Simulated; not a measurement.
Species: Rg. Configuration: [Rn] 5f14 6d10 7s0.5 7p0.5 (fractional occupations, a model configuration). Calculated with a radial shooting solver on a logarithmic mesh with Libxc functionals: Dirac Kohn-Sham, PBEsol, spin-unpolarised, spherical densities, finite nucleus; open shells fill j = l - 1/2 first; Fermi nuclear charge, rms radius 6.05 fm (estimated from 0.836 A^(1/3) + 0.57 fm).

X-ray form factor f0, the Fourier transform of the density (f0(0) = 111):

sin(theta)/lambda (1/angstrom)  f0 (electrons)
0.05                                   109.560
0.1                                    105.791
0.15                                   100.762
0.2                                     95.329
0.25                                    89.980
0.3                                     84.929
0.4                                     75.934
0.5                                     68.325
0.6                                     61.876
0.8                                     51.690
1                                       44.224
1.25                                    37.477
1.5                                     32.430
2                                       24.640

Cost: the calculation behind this took 0.3 s (wall time) on one thread (processor not recorded).
